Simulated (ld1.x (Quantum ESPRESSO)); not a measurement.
# Before and after: TM potential for Rn

Rn, norm-conserving Troullier–Martins (Kleinman–Bylander form), made with ld1.x (Quantum ESPRESSO) 7.5 (PBE, fully relativistic). Core [Xe] 4f14 5d10, reference 6s2 6p4.5 (charge +1.5). Waves: 6s (bound): rc 1.65 bohr; 6p (bound): rc 1.80 bohr; 6d channel at 0.45 Ry: rc 1.65 bohr. Local part: the d channel. Core correction: a·sin(br)/r model core inside 1.55 bohr.

Open shells are filled in proportion to 2j + 1 (rel_dist='average').

All-electron outer shells of the reference configuration (PBE, scalar-relativistic, ld1.x):

| shell | level (eV) | outermost node (bohr) | outermost maximum (bohr) |
| --- | --- | --- | --- |
| 6s | -35.57 | 0.90 | 1.64 |
| 6p | -20.37 | 1.04 | 2.00 |

Change: scalar-relativistic.

Cutoffs: the cutoffs (Ry, on a coarse ladder) from which the occupation-weighted sum of valence levels, in a spherical-Bessel basis at the reference potential, stays within 10 and 1 mRy of its value at 400 Ry; they do not see the model core or the augmentation charge, which bear on the density cutoff. Errors are all-electron minus pseudo energies relative to the spin-unpolarised reference configuration.

Problem. Predict the effect on cutoff, ghosts and configuration errors.

Solution. The potential gets neither clearly harder nor softer (45 Ry and 80 Ry → 45 Ry and 70 Ry); both files keep a bound ghost (p, s); of the 7 tests that both files solve, the error grows in 4 and shrinks in 1 by more than 15 % and 0.3 meV (median size 6.4 → 7.9 meV).

| quantity | base | changed |
| --- | --- | --- |
| cutoff, loose | 45 Ry | 45 Ry |
| cutoff, tight | 80 Ry | 70 Ry |
| bound ghosts | s, p3/2, p1/2 | s, p |
| error for 6s2 6p6, meV [ΔE -21.20 → -20.82 eV] | -6.4 | +4.8 |
| error for 6s2 6p5, meV [ΔE -9.20 → -9.07 eV] | -1.4 | +3.4 |
| error for 6s2 6p4, meV [ΔE 11.45 → 11.32 eV] | -2.1 | -7.9 |
| error for 6s2 6p2, meV [ΔE 81.39 → 80.61 eV] | -117 | -151 |
| error for 6s1 6p6, meV [ΔE 5.34 → 5.91 eV] | -14 | -15 |
| error for 6s2 6p3, meV [ΔE 41.46 → 41.02 eV] | -29 | -49 |
| error for 6s2 6p5.5, meV [ΔE -16.23 → -15.97 eV] | -4.0 | +4.6 |
| s: phases at 1.94 bohr within 0.05 rad from the reference energy up to (Ry; the scan ends near 5) | 1.9 | 1.5 |

 A true bound ghost makes a file unfit for plane-wave use even where its test errors are small: the radial tests pick states by their node count and pass the ghost by.

Run times: of two timed runs behind this, the shorter took 1.3 s of wall time and the longer 2.1 s, on one thread (processor not recorded).
